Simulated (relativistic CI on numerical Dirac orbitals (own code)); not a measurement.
Radial Dirac CI calculation of Hs87+.

Command:

```sh
python run_levels.py task.json out
```

Input:

```
atom Hs  Z=108  charge=87  electrons=21
nucleus A=269  rms_radius_fm=5.3700
hamiltonian dirac-coulomb  breit=on  qed=on  c_scale=1
orbitals kli  potential=per-configuration
slater_scale 1
correlation none
mixing on
grid step=0.0125 r_max=2
scf mixing=0.4 start=green max_iterations=150 tolerance=2e-08 node_fill=0.05
configurations
  [Ar] 3d3
  [Ne] 3s2 3p5 3d4
  [Ne] 3s 3p6 3d4
  [Ne] 3p6 3d5
  [Ar] 3d2 4s
end
```

Output:

```
SCF 1: [Ar] 3d3
 iter      energy (Ha)   residual   last orbital (Ha)
    1    -32961.822698   7.45e+00   -601.32153
    2    -33038.452561   4.40e+00   -543.64656
    3    -33078.497889   1.12e-01   -467.10352
    4    -33078.528375   3.28e-02   -467.69015
    5    -33078.533270   9.35e-05   -467.21373
    6    -33078.533280   2.02e-05   -467.21412
    7    -33078.533283   1.54e-06   -467.21434
    8    -33078.533283   2.49e-08   -467.21431
    9    -33078.533283   9.14e-09   -467.21431
SCF 2: [Ne] 3s2 3p5 3d4
 iter      energy (Ha)   residual   last orbital (Ha)
    1    -32903.421025   7.46e+00   -601.32153
    2    -32980.920850   4.40e+00   -543.35971
    3    -33021.387049   1.13e-01   -466.52427
    4    -33021.420507   3.52e-02   -467.14100
    5    -33021.425889   1.75e-04   -466.63299
    6    -33021.425881   2.40e-05   -466.63615
    7    -33021.425880   1.36e-06   -466.63669
    8    -33021.425880   4.03e-08   -466.63666
    9    -33021.425880   8.38e-09   -466.63666
SCF 3: [Ne] 3s 3p6 3d4
 iter      energy (Ha)   residual   last orbital (Ha)
    1    -32828.927793   7.46e+00   -601.32153
    2    -32907.308208   4.40e+00   -543.41402
    3    -32948.153349   1.15e-01   -466.70257
    4    -32948.191738   3.45e-02   -467.35168
    5    -32948.196548   1.04e-04   -466.84152
    6    -32948.196554   2.78e-05   -466.84168
    7    -32948.196556   1.10e-06   -466.84181
    8    -32948.196556   8.59e-08   -466.84179
    9    -32948.196556   1.11e-08   -466.84179
SCF 4: [Ne] 3p6 3d5
 iter      energy (Ha)   residual   last orbital (Ha)
    1    -32695.267827   7.47e+00   -601.32153
    2    -32775.483506   4.40e+00   -543.18236
    3    -32817.149136   1.19e-01   -466.30360
    4    -32817.197233   3.63e-02   -467.01920
    5    -32817.201848   1.41e-04   -466.47374
    6    -32817.201851   3.96e-05   -466.47332
    7    -32817.201852   6.30e-07   -466.47323
    8    -32817.201852   5.67e-08   -466.47322
    9    -32817.201852   3.55e-09   -466.47322
SCF 5: [Ar] 3d2 4s
 iter      energy (Ha)   residual   last orbital (Ha)
    1    -32805.465121   7.39e+00   -378.55883
    2    -32877.526287   4.36e+00   -349.36150
    3    -32915.398182   9.97e-02   -310.91895
    4    -32915.410746   3.08e-02   -310.74950
    5    -32915.416213   3.30e-04   -310.52898
    6    -32915.416192   3.02e-05   -310.53108
    7    -32915.416195   1.96e-06   -310.53085
    8    -32915.416195   4.59e-08   -310.53083
    9    -32915.416195   1.68e-08   -310.53083
orbital energies (Ha): 2s -1565.8245  2p1/2 -1532.7364  2p3/2 -1204.8053  3s -601.8423  3p1/2 -588.2341  3p3/2 -501.5644  3d3/2 -483.6290  3d5/2 -467.2143
configuration averages (Ha): Dirac-Coulomb, Breit, QED
  3s2 3p6 3d3                 -33078.533283   58.721764   48.976331
  3s2 3p5 3d4                 -33021.425880   58.115730   48.797257
  3s 3p6 3d4                  -32948.196556   58.194548   48.169428
  3p6 3d5                     -32817.201852   57.712418   47.362737
  3s2 3p6 3d2 4s              -32915.416195   58.620117   49.284244
levels: no., configuration, term, J, E (cm-1), weight
   1 3s2 3p6 3d3            2D   3/2              0.0  0.44
   2 3s2 3p6 3d3            4F   5/2        3358295.9  0.76
   3 3s2 3p6 3d3            4P   3/2        3437472.4  0.37
   4 3s2 3p6 3d3            2H   9/2        3454357.0  0.51
   5 3s2 3p6 3d3            2G   7/2        3480555.9  0.51
   6 3s2 3p6 3d3            4P   1/2        3507613.8  0.54
   7 3s2 3p6 3d3            2D   5/2        3851976.0  0.55
   8 3s2 3p5 3d4            2P*  3/2        3880185.6  0.21
   9 3s2 3p6 3d3            4F   7/2        6821899.8  0.74
  10 3s2 3p6 3d3            4F   9/2        6876420.4  0.46
  11 3s2 3p6 3d3            4P   3/2        6972484.2  0.39
  12 3s2 3p6 3d3            2H   11/2       6980531.4  1.00
  13 3s2 3p6 3d3            2P   1/2        7008957.5  0.54
  14 3s2 3p6 3d3            4P   5/2        7009543.8  0.46
lowest total energy -32999.601204 Ha
end: converged
```

Against the reference input this run has: nuclear radius 5.37 fm. The reference run ends at -32987.740285 Ha with Breit and QED terms. With a changed speed of light or nuclear radius the levels are not those of the real ion, and the QED model is not rescaled.

Run time about 0.19 s of CPU on one thread of Neoverse-V1 (shared host).
